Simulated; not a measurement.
Reactions of `CC(N)N`.

Program: an electronic-structure code. Geometries: PBE0-D4/def2-TZVP. ΔE: electronic, gas phase. CBS: MP2 limit from def2 TZ/QZ plus the TZ coupled-cluster correction, frozen cores. This one scheme is used for every species. For Ga outer-core shells are correlated without core-valence functions, which leaves a few kJ/mol of doubt a bond. Scalar relativity is left out up to krypton. Each species was taken in one conformer, which may not be the lowest.

(1) Order these by ΔE at CCSD(T)/CBS, lowest first. (Estimate.)
A. `CC(N)N` + H₂O → `CC(N)O` + NH₃
B. `CC(N)N` + `CO[Si](F)(S)Cl` → `CO[Si](F)(Cl)SC` + `NCN`
C. `CC(N)N` + `C[O][GaH][OH]` → `C[O][GaH][O]C` + `NCN`
D. `CC(N)N` + NH₃ → `NC(N)N` + CH₄

Largest T1 diagnostic: 0.015, for `C[O][GaH][OH]`.

## Answers

(1) A (0.00 eV), D (+0.12 eV), B (+0.29 eV), C (+0.81 eV).

Wall-clock times of runs on species here: PBE0-D4/def2-TZVP vibrational analysis (9 runs), 0.8 s to 3.5 min each. They ran on 2 to 4 threads of various AMD EPYC, Arm Neoverse and Intel Xeon processors (where recorded), plus one NVIDIA H100 GPU for one of the runs. Some shared hosts and GPUs; development build.
